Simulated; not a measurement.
Harmonic frequencies (cm⁻¹) at PBE0-D4/def2-TZVP from the program: 96, 166, 246, 315, 523, 563, 654, 689, 764, 845, 907, 946, 1092, 1109, 1258, 1350, 1466, 1665, 2234, 2255, 2971, 3050, 3528, 3609.

Each molecule was computed in one conformer, which needn't be the lowest.

(1) Which molecule is it?
A. `[SiH3]C1O[SiH2]1`
B. `N[SiH2]CCl`
C. `NC[SiH2]Cl`
D. `CN[SiH2]Cl`

## Answers

(1) C.

Wall-clock times of runs on species here: PBE0-D4/def2-TZVP vibrational analysis (4 runs), 98 s to 2.5 min each. They ran on 2 threads of various AMD EPYC and Intel Xeon processors (where recorded). Some shared hosts; development build.
